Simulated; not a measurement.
# Molecular dynamics of BH₆O₂PSi

Input file:

```yaml
crystal:
  periodic: [false, false, false]
  atoms:
    - { symbol: B, position_ang: [-0.248571, 1.685448, 0.63886] }
    - { symbol: O, position_ang: [0.058609, 1.257345, -0.726006] }
    - { symbol: P, position_ang: [1.257888, 0.314549, 0.501552] }
    - { symbol: Si, position_ang: [0.248146, -1.668574, -0.11255] }
    - { symbol: O, position_ang: [-1.36801, -1.334329, -0.385792] }
    - { symbol: H, position_ang: [0.178231, 2.758349, 1.026344] }
    - { symbol: H, position_ang: [-1.237178, 1.136749, 1.093363] }
    - { symbol: H, position_ang: [1.354166, 1.108299, -0.855543] }
    - { symbol: H, position_ang: [0.34665, -2.67863, 0.989468] }
    - { symbol: H, position_ang: [0.971864, -2.17209, -1.334195] }
    - { symbol: H, position_ang: [-1.496496, -0.464016, -0.814801] }
basis:
  gaussian: { orbitals: def2-SVP }
hamiltonian:
  xc: pbe
md:
  timestep: 0.5
  n_steps: 200
  ensemble: nve
  temperature: 100.0
  initial_velocities: maxwell_boltzmann
  seed: 10179
```

Command:

```bash
$ dft run input.yaml --threads 2 --pin off --max-ram 3072MiB --backend cpu --events-out ev --progress --plain --runs-dir out
```

It starts at the highest image of a converged band. Of that band: Beside the main top the profile has a ripple of under 15 meV (maxima at images 4, 7), which may be a very shallow well or noise. A vibrational analysis at the climbing image gives one clearly imaginary mode, 1316i cm⁻¹, and a faint second one (14i cm⁻¹) that may be numerical noise or a soft torsion: probably a first-order saddle point.

Output, in part (one step line in 4, the closing report, with atoms numbered from 0):

```
md step     0: t =     0.00 fs  T =   100.0 K  F+E_penalty+E_count = -22010.85380012 eV  E_kin = 0.116334 eV  conserved = -22010.73746612 eV  (29 SCF iters)
md step     4: t =     2.00 fs  T =    77.3 K  F+E_penalty+E_count = -22010.82710481 eV  E_kin = 0.089887 eV  conserved = -22010.73721731 eV  (32 SCF iters)
md step     8: t =     4.00 fs  T =    49.1 K  F+E_penalty+E_count = -22010.79416517 eV  E_kin = 0.057067 eV  conserved = -22010.73709840 eV  (32 SCF iters)
md step    12: t =     6.00 fs  T =    39.3 K  F+E_penalty+E_count = -22010.78291103 eV  E_kin = 0.045671 eV  conserved = -22010.73723979 eV  (32 SCF iters)
md step    16: t =     8.00 fs  T =    26.2 K  F+E_penalty+E_count = -22010.76767954 eV  E_kin = 0.030479 eV  conserved = -22010.73720089 eV  (32 SCF iters)
md step    20: t =    10.00 fs  T =    17.9 K  F+E_penalty+E_count = -22010.75785106 eV  E_kin = 0.020822 eV  conserved = -22010.73702950 eV  (25 SCF iters)
md step    24: t =    12.00 fs  T =    42.7 K  F+E_penalty+E_count = -22010.78683119 eV  E_kin = 0.049678 eV  conserved = -22010.73715332 eV  (31 SCF iters)
md step    28: t =    14.00 fs  T =    80.2 K  F+E_penalty+E_count = -22010.83053729 eV  E_kin = 0.093267 eV  conserved = -22010.73727062 eV  (31 SCF iters)
md step    32: t =    16.00 fs  T =   113.7 K  F+E_penalty+E_count = -22010.86924839 eV  E_kin = 0.132216 eV  conserved = -22010.73703274 eV  (31 SCF iters)
md step    36: t =    18.00 fs  T =   182.4 K  F+E_penalty+E_count = -22010.94920824 eV  E_kin = 0.212207 eV  conserved = -22010.73700161 eV  (31 SCF iters)
md step    40: t =    20.00 fs  T =   302.8 K  F+E_penalty+E_count = -22011.08923250 eV  E_kin = 0.352242 eV  conserved = -22010.73699050 eV  (31 SCF iters)
md step    44: t =    22.00 fs  T =   483.0 K  F+E_penalty+E_count = -22011.29896740 eV  E_kin = 0.561854 eV  conserved = -22010.73711306 eV  (29 SCF iters)
md step    48: t =    24.00 fs  T =   706.1 K  F+E_penalty+E_count = -22011.55904619 eV  E_kin = 0.821462 eV  conserved = -22010.73758414 eV  (29 SCF iters)
md step    52: t =    26.00 fs  T =   893.4 K  F+E_penalty+E_count = -22011.77743587 eV  E_kin = 1.039319 eV  conserved = -22010.73811688 eV  (28 SCF iters)
md step    56: t =    28.00 fs  T =   962.8 K  F+E_penalty+E_count = -22011.85823899 eV  E_kin = 1.120094 eV  conserved = -22010.73814502 eV  (28 SCF iters)
md step    60: t =    30.00 fs  T =   923.7 K  F+E_penalty+E_count = -22011.81240925 eV  E_kin = 1.074544 eV  conserved = -22010.73786554 eV  (29 SCF iters)
md step    64: t =    32.00 fs  T =   837.4 K  F+E_penalty+E_count = -22011.71185812 eV  E_kin = 0.974159 eV  conserved = -22010.73769878 eV  (31 SCF iters)
md step    68: t =    34.00 fs  T =   740.3 K  F+E_penalty+E_count = -22011.59880023 eV  E_kin = 0.861180 eV  conserved = -22010.73761985 eV  (30 SCF iters)
md step    72: t =    36.00 fs  T =   640.1 K  F+E_penalty+E_count = -22011.48231348 eV  E_kin = 0.744658 eV  conserved = -22010.73765574 eV  (31 SCF iters)
md step    76: t =    38.00 fs  T =   527.2 K  F+E_penalty+E_count = -22011.35078139 eV  E_kin = 0.613292 eV  conserved = -22010.73748930 eV  (31 SCF iters)
md step    80: t =    40.00 fs  T =   432.4 K  F+E_penalty+E_count = -22011.24011455 eV  E_kin = 0.503040 eV  conserved = -22010.73707430 eV  (31 SCF iters)
md step    84: t =    42.00 fs  T =   432.2 K  F+E_penalty+E_count = -22011.23980093 eV  E_kin = 0.502821 eV  conserved = -22010.73697978 eV  (31 SCF iters)
md step    88: t =    44.00 fs  T =   537.8 K  F+E_penalty+E_count = -22011.36315689 eV  E_kin = 0.625638 eV  conserved = -22010.73751888 eV  (31 SCF iters)
md step    92: t =    46.00 fs  T =   651.5 K  F+E_penalty+E_count = -22011.49573476 eV  E_kin = 0.757934 eV  conserved = -22010.73780066 eV  (31 SCF iters)
md step    96: t =    48.00 fs  T =   718.8 K  F+E_penalty+E_count = -22011.57390160 eV  E_kin = 0.836231 eV  conserved = -22010.73767105 eV  (31 SCF iters)
md step   100: t =    50.00 fs  T =   762.6 K  F+E_penalty+E_count = -22011.62488302 eV  E_kin = 0.887168 eV  conserved = -22010.73771510 eV  (29 SCF iters)
md step   104: t =    52.00 fs  T =   780.1 K  F+E_penalty+E_count = -22011.64542322 eV  E_kin = 0.907488 eV  conserved = -22010.73793545 eV  (31 SCF iters)
md step   108: t =    54.00 fs  T =   736.4 K  F+E_penalty+E_count = -22011.59458996 eV  E_kin = 0.856705 eV  conserved = -22010.73788540 eV  (30 SCF iters)
md step   112: t =    56.00 fs  T =   646.4 K  F+E_penalty+E_count = -22011.48940922 eV  E_kin = 0.752000 eV  conserved = -22010.73740947 eV  (31 SCF iters)
md step   116: t =    58.00 fs  T =   596.6 K  F+E_penalty+E_count = -22011.43113475 eV  E_kin = 0.694013 eV  conserved = -22010.73712132 eV  (31 SCF iters)
md step   120: t =    60.00 fs  T =   644.3 K  F+E_penalty+E_count = -22011.48673483 eV  E_kin = 0.749492 eV  conserved = -22010.73724238 eV  (30 SCF iters)
md step   124: t =    62.00 fs  T =   773.1 K  F+E_penalty+E_count = -22011.63689129 eV  E_kin = 0.899380 eV  conserved = -22010.73751126 eV  (30 SCF iters)
md step   128: t =    64.00 fs  T =   927.5 K  F+E_penalty+E_count = -22011.81690629 eV  E_kin = 1.079022 eV  conserved = -22010.73788478 eV  (30 SCF iters)
md step   132: t =    66.00 fs  T =  1028.7 K  F+E_penalty+E_count = -22011.93487022 eV  E_kin = 1.196782 eV  conserved = -22010.73808786 eV  (30 SCF iters)
md step   136: t =    68.00 fs  T =  1027.1 K  F+E_penalty+E_count = -22011.93281795 eV  E_kin = 1.194912 eV  conserved = -22010.73790553 eV  (30 SCF iters)
md step   140: t =    70.00 fs  T =   945.3 K  F+E_penalty+E_count = -22011.83724338 eV  E_kin = 1.099663 eV  conserved = -22010.73757989 eV  (31 SCF iters)
md step   144: t =    72.00 fs  T =   839.0 K  F+E_penalty+E_count = -22011.71354734 eV  E_kin = 0.976056 eV  conserved = -22010.73749165 eV  (31 SCF iters)
md step   148: t =    74.00 fs  T =   726.2 K  F+E_penalty+E_count = -22011.58238916 eV  E_kin = 0.844831 eV  conserved = -22010.73755832 eV  (31 SCF iters)
md step   152: t =    76.00 fs  T =   598.7 K  F+E_penalty+E_count = -22011.43386620 eV  E_kin = 0.696485 eV  conserved = -22010.73738167 eV  (31 SCF iters)
md step   156: t =    78.00 fs  T =   484.7 K  F+E_penalty+E_count = -22011.30111341 eV  E_kin = 0.563893 eV  conserved = -22010.73722017 eV  (31 SCF iters)
md step   160: t =    80.00 fs  T =   412.8 K  F+E_penalty+E_count = -22011.21749091 eV  E_kin = 0.480276 eV  conserved = -22010.73721499 eV  (30 SCF iters)
md step   164: t =    82.00 fs  T =   385.3 K  F+E_penalty+E_count = -22011.18545867 eV  E_kin = 0.448220 eV  conserved = -22010.73723841 eV  (31 SCF iters)
md step   168: t =    84.00 fs  T =   394.7 K  F+E_penalty+E_count = -22011.19648139 eV  E_kin = 0.459134 eV  conserved = -22010.73734693 eV  (30 SCF iters)
md step   172: t =    86.00 fs  T =   424.3 K  F+E_penalty+E_count = -22011.23090106 eV  E_kin = 0.493551 eV  conserved = -22010.73735052 eV  (31 SCF iters)
md step   176: t =    88.00 fs  T =   476.5 K  F+E_penalty+E_count = -22011.29165559 eV  E_kin = 0.554377 eV  conserved = -22010.73727886 eV  (31 SCF iters)
md step   180: t =    90.00 fs  T =   567.5 K  F+E_penalty+E_count = -22011.39745119 eV  E_kin = 0.660168 eV  conserved = -22010.73728308 eV  (31 SCF iters)
md step   184: t =    92.00 fs  T =   695.7 K  F+E_penalty+E_count = -22011.54683858 eV  E_kin = 0.809383 eV  conserved = -22010.73745523 eV  (31 SCF iters)
md step   188: t =    94.00 fs  T =   826.6 K  F+E_penalty+E_count = -22011.69921245 eV  E_kin = 0.961567 eV  conserved = -22010.73764502 eV  (31 SCF iters)
md step   192: t =    96.00 fs  T =   925.4 K  F+E_penalty+E_count = -22011.81423508 eV  E_kin = 1.076590 eV  conserved = -22010.73764523 eV  (31 SCF iters)
md step   196: t =    98.00 fs  T =   985.5 K  F+E_penalty+E_count = -22011.88434143 eV  E_kin = 1.146470 eV  conserved = -22010.73787126 eV  (30 SCF iters)
md step   200: t =   100.00 fs  T =   970.9 K  F+E_penalty+E_count = -22011.86740312 eV  E_kin = 1.129468 eV  conserved = -22010.73793519 eV  (30 SCF iters)
Total energy: -22011.86744227 eV, -808.9212083238 hartree
Atom 0 at    -0.059641     2.051601     0.532912 Å, force    -1.792587     0.586396     1.983489 eV/Å
Atom 1 at    -0.149192     1.155210    -0.502669 Å, force     0.864867    -1.258315    -1.051223 eV/Å
Atom 2 at     1.110295     0.267841     0.486663 Å, force    -0.023701     1.479363    -0.449657 eV/Å
Atom 3 at     0.316784    -1.771066    -0.149903 Å, force    -0.384154     0.057475    -0.582552 eV/Å
Atom 4 at    -1.232662    -1.254551    -0.472563 Å, force    -0.097900    -0.383361     0.034038 eV/Å
Atom 5 at     0.436220     3.175025     0.457632 Å, force     0.230800    -0.309961    -0.097059 eV/Å
Atom 6 at    -0.851940     1.721885     1.453875 Å, force     0.472900     0.641582     0.024477 eV/Å
Atom 7 at     2.073715     0.824155    -0.402228 Å, force     0.636657    -0.723319    -0.151087 eV/Å
Atom 8 at     0.403461    -2.640479     1.042264 Å, force    -0.001572    -0.230013     0.244204 eV/Å
Atom 9 at     1.018098    -2.394720    -1.325488 Å, force     0.101165     0.050416     0.057398 eV/Å
Atom 10 at    -1.215611    -0.278173    -0.654556 Å, force    -0.006473     0.089736    -0.012028 eV/Å
Dipole moment:     0.507044    -0.394966    -0.067459 e Å
```

The run went to its last step. The conserved energy stayed within 0.067 meV per atom of its start (net change -0.043 meV per atom), so the integration is sound. The system heated up, since it started high on the potential surface and ran downhill. A run of 0.1 ps of so small a system gives no equilibrium averages. The orbitals stay closed-shell, which can raise the energy where a bond breaks towards radicals; this wasn't checked here.

The step under study would form O2–H8 and break P3–H8. These pairs go: O2–H8 1.31 → 2.25 Å, P3–H8 1.58 → 1.42 Å. In the last frame they stand as before the step (other bonds may differ from the relaxed reactants and products). It ends as one piece, BH6O2PSi. Pairs count as bonded within 1.25 times the sum of covalent radii (0.12 Å more for H–H).

Last frame:

```xyz
11
Properties=species:S:1:pos:R:3
B -0.060 2.052 0.533
O -0.149 1.155 -0.503
P 1.110 0.268 0.487
Si 0.317 -1.771 -0.150
O -1.233 -1.255 -0.473
H 0.436 3.175 0.458
H -0.852 1.722 1.454
H 2.074 0.824 -0.402
H 0.404 -2.640 1.042
H 1.018 -2.395 -1.325
H -1.216 -0.278 -0.655
```

The run took 6.6 min on 2 threads of Intel(R) Xeon(R) Platinum 8259CL CPU @ 2.50GHz (Skylake/Cascade Lake), with other jobs on the host, peak memory 0.17 GiB.
